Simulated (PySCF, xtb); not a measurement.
Al(H)2(F)(HNMe2) (C₂H₉AlFN), SMILES CNC.[F][AlH2] (of its parts, which are bonded in the computed structure), neutral, multiplicity 1.

GFN2-xTB (xtb 6.7.1) at its own geometry gives an orbital gap of 6.64 eV and a dipole moment of 5.70 D.

The structure is a stationary point at B3LYP-D3(BJ)/def2-SVP. The structure was generated by enumeration; whether it is a known compound was not checked.

### Question
What does PBE/def2-TZVP (PySCF) give? (The exact figures need the calculation; the answer reports its results.)

### Answer
gap 5.63 eV (levels -6.21 and -0.58 eV), dipole 5.51 D.
